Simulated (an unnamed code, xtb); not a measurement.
One start relaxed at several levels (xtb for GFN2-xTB, else the unnamed code in def2-TZVP; the unnamed code runs restricted): tert-butanol (intended: SMILES CC(C)(C)O), flat 2D drawing taken as the geometry.

```xyz
15

C     -0.7787    -0.8090     1.1176
C     -0.2435     0.0823     0.0309
C      0.2918     0.9736    -1.0558
C      1.0829    -0.6226     0.1062
O     -1.5699     0.7872    -0.0443
H     -1.1654    -1.4529     1.9027
H     -1.7377    -0.2994     1.0632
H      0.1273    -1.3943     1.2676
H      0.6790     1.6184    -1.8418
H     -0.6119     1.5574    -1.2054
H      1.2933     0.5453    -1.0977
H      2.0405    -1.1315     0.1605
H      1.5836    -0.0455    -0.6665
H      0.8159    -1.3240     0.8921
H     -1.8074     1.5150    -0.6292
```
Charge 0, spin multiplicity 1.

Bonds are judged by distance (1.2 times the sum of covalent radii, 1.32 for bridging hydrogen, 1.5 where pieces are held stiffly; atoms across a flat four-ring of two O, N, S or halogen bridges, and doubly bridged s-block atoms, are not joined).

```tsv
level	first stationary point	lowering from it (kcal/mol)	final structure	point group	C–C bonds (Å)	C–O bonds (Å)	C–H bonds (Å)	lowest mode (cm⁻¹)	rough cost (core-s, shared machine)
GFN2-xTB	minimum of the loosely bound pieces	0.0	complex of C4H8 + H2O (closest contact C···H 2.4 Å), C=C(C)C.O	C1	1.325 to 1.498	-	1.078 to 1.090	32	-
PBE-D3(BJ)	minimum of the loosely bound pieces	0.0	…	C1	…	…	…	22	1000
```

Problem. Estimate the withheld PBE-D3(BJ) entries.

Solution. 
- PBE-D3(BJ), final structure: complex of C4H8O + H2 (closest contact H···H 2.9 Å), C=C(O)CC.[H][H]
- PBE-D3(BJ), C–C bonds (Å): 1.343 to 1.534
- PBE-D3(BJ), C–O bonds (Å): 1.374
- PBE-D3(BJ), C–H bonds (Å): 1.088 to 1.104

The run left the plane of its flat start without a push: numerical noise or an electronic solution of lower symmetry broke it. Distances between the pieces and their soft modes are only loosely converged.
GFN2-xTB: Another start of this set ends 27.2 kcal/mol lower at this level (the intended structure, SMILES CC(C)(C)O; Cs).
PBE-D3(BJ): Another start of this set ends 32.0 kcal/mol lower at this level (the intended structure, SMILES CC(C)(C)O; Cs).
